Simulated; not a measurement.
Cm39+, 57 electrons, occupied as [Kr] 4d10 4f11 (the NIST ground configuration). Calculated with a radial shooting solver on a logarithmic mesh with Libxc functionals: non-relativistic Kohn-Sham, TPSS, spin-polarised, spherical densities, point nucleus; open shells are filled with parallel spins first (spin-orbit coupling, left out, can overturn this in heavy ions); meta-GGA in the generalised Kohn-Sham scheme; relativity is left out, which matters for an element this heavy.

Normalised radial functions P(r) = r R(r), r in bohr:

r         4s down  4d down  4f down
0.001133   0.1662   0.0000   0.0000
0.001676   0.2329   0.0001   0.0000
0.002461   0.3156   0.0004   0.0000
0.003642   0.4124   0.0013   0.0000
0.00539    0.5024   0.0041   0.0000
0.007914   0.5420   0.0119   0.0002
0.01171    0.4591   0.0342   0.0008
0.01733    0.1664   0.0928   0.0033
0.02545   -0.3315   0.2275   0.0129
0.03766   -0.8148   0.5025   0.0472
0.05529   -0.7206   0.9085   0.1510
0.08183    0.3009   1.2243   0.4237
0.1211     1.2581   0.8512   0.9611
0.1778     0.3488  -0.5038   1.6281
0.2631    -1.6916  -1.8642   1.9392
0.3894    -1.8386  -1.6907   1.4259
0.5717    -0.6095  -0.6188   0.5578
0.8461    -0.0519  -0.0698   0.0819
1.242     -0.0008  -0.0016   0.0030
1.838     0.0000  0.0000   0.0000

4s down: eigenvalue -2532.4 eV, 3 radial nodes at r = 0.0200, 0.0746, 0.190 bohr, <r> = 0.336 bohr, 90 % of the charge inside 0.475 bohr. 4d down: eigenvalue -2138.1 eV, 1 radial node at r = 0.158 bohr, <r> = 0.325 bohr, 90 % of the charge inside 0.475 bohr. 4f down: eigenvalue -1789.2 eV, 0 radial nodes, <r> = 0.301 bohr, 90 % of the charge inside 0.455 bohr.

Time and hardware: the run behind this took 0.16 s (wall time) on one thread (processor not recorded).
